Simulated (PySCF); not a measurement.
## Static response to an electric field

Species: C4H7F3O2.
Numbering: `[CH3:1][O:2][C@:3]([CH3:4])([F:5])[O:6][CH:7]([F:8])[F:9]` (hydrogens: H10, H11, H12 on C1; H13, H14, H15 on C4; H16 on C7)

Structure used (PBE0-D3(BJ)/def2-SVP), in Å, numbered top down from 1:
```xyz
16
C4H7F3O2 angstrom
C      1.8047    1.2094   -0.7911
O      1.4809    0.2902    0.2360
C      0.3001   -0.3502    0.1267
C      0.1081   -1.2665    1.3051
F      0.2733   -1.1022   -1.0355
O     -0.7107    0.6170   -0.0037
C     -1.9682    0.2170   -0.3290
F     -2.5694    1.2455   -0.9259
F     -2.6716   -0.0740    0.7856
H      2.8115    1.5794   -0.5640
H      1.0969    2.0511   -0.8085
H      1.8107    0.7153   -1.7747
H      0.9593   -1.9564    1.3603
H      0.0619   -0.6670    2.2224
H     -0.8226   -1.8373    1.2012
H     -1.9790   -0.6634   -0.9922
```

Level: CAM-B3LYP/def2-SVPD (PySCF), static field, nuclei fixed, core orbitals frozen in the response. The polarisability tensor in these axes (au):

```
x   66.56  1.71 -0.98
y    1.71 59.26 -4.49
z   -0.98 -4.49 57.62
```

Problem. What are the eigenvalues, a third of the trace, and Δα (Δα² = ½Σ(αi − αj)² over the three pairs)?

Solution. Principal values 53.86, 62.16 and 67.42 au; mean 61.15 au = 9.06 Å³ = 10.08 × 10⁻⁴⁰ C²·m²/J; Δα = 11.84 au (19 % of the mean).

Problem. What is the dipole moment, and where does it point?

Solution. (1.38, -0.83, -0.23) D, 1.63 D in size, pointing from the negative to the positive side. Measured along this direction, the outermost atoms are F8 at the negative end and H10 and H13 at the positive end.

Problem. Molar refractivity from α?

Solution. Lorentz–Lorenz: R = (4π/3)N_A α = 2.5225 cm³/(mol·Å³) × 9.06 Å³ = 22.9 cm³/mol, in the limit of long wavelengths.

Problem. Refractivity n − 1 of an ideal gas of it at 350 K and 1 atm, from the electronic α?

Solution. N = p/kT = 2.0968 × 10¹⁹ cm⁻³, so n − 1 = 2π × N × 9.06 × 10⁻²⁴ cm³ = 1194 × 10⁻⁶ at long wavelengths.

Problem. What depolarisation ratio follows for Rayleigh scattering of linearly polarised light, taking the static tensor?

Solution. ρ = 3Δα²/(45ᾱ² + 4Δα²) = 420.6/(168259 + 560.9) = 0.00249.

Geometry: PBE0-D3(BJ)/def2-SVP, one conformer, isolated molecule.

These values come from a run that also computed excited states. Hardware: one thread, Intel Xeon Platinum 8488C (x86_64), no GPU, shared host with 192 logical CPUs at a one-minute load of 42. Cost: 80 s wall (with the writing of density and orbital grids), 1.2 GiB resident at most.
